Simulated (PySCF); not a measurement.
Species: C5H7Br.
SMILES: `C=C(/C=C\C)Br`

Four sets of settings were typed for PySCF runs (density fitting) on one GFN2-xTB geometry. Runs with no stated cap are allowed at least 80 cycles.

Question: One run ended without self-consistency. Which?
A. PBE0/def2-SVPD, fitting basis def2-universal-jkfit, start guess atom
B. PBE0/pcSseg-1, start guess random, at most 94 cycles
C. PBE0/pcSseg-1, at most 1 cycle
D. KT3/aug-cc-pVDZ, IEF-PCM acetone

Answer: C. The cap of 1 cycle ended the SCF with an orbital gradient of 7.6e-01, before the energy threshold of 1e-09 Eh and the gradient threshold (its square root) were both met. Raise the cap. Its energy and orbitals aren't self-consistent and shouldn't be used.

The end of its output:
```
final grid: 106720 points
cycle   1  E = -2767.9766012273  dE = -5.423e-01  |g| = 7.622e-01  |ddm| = 3.412e+00
SCF not converged, last energy = -2767.9766012273
```

The others met their thresholds:

| settings | basis functions | SCF cycles | E (Eh) | HOMO (eV) | LUMO (eV) | dipole (D) |
| --- | --- | --- | --- | --- | --- | --- |
| PBE0/pcSseg-1, start guess random, at most 94 cycles | 161 | 20 | -2768.0189 | -6.98 | -1.00 | 2.22 |
| KT3/aug-cc-pVDZ, IEF-PCM acetone | 214 | 13 | -2781.2229 | -5.87 | -1.86 | 3.04 |
| PBE0/def2-SVPD, fitting basis def2-universal-jkfit, start guess atom | 197 | 11 | -2767.8796 | -7.00 | -1.09 | 2.28 |

The row «PBE0/pcSseg-1, start guess random, at most 94 cycles» holds settings that only steer the iterations; the run converged, so they did no harm here, though a poor start can end in a higher solution, which wasn't checked. Cycle counts include a coarse-grid stage where the run had one. KT3 was designed for NMR shieldings or shifts; total energies of different functionals aren't comparable.

The values belong to the conformer `[CH2:1]=[C:2]([Br:3])/[CH:4]=[CH:5]\[CH3:6]`: C1–C2–C4–C5 42°.

Timing: 4 timed runs behind this (inputs of 13 atoms; 1 unconverged or failed) lasted 4.5 to 49 s of wall time each, on one thread of Arm Neoverse N1. For example: PBE0/pcSseg-1 NMR shielding, 40 s; KT3/aug-cc-pVDZ NMR shielding, 49 s. The times give a sense of scale, and aren't a controlled comparison. The hosts were shared with other jobs.
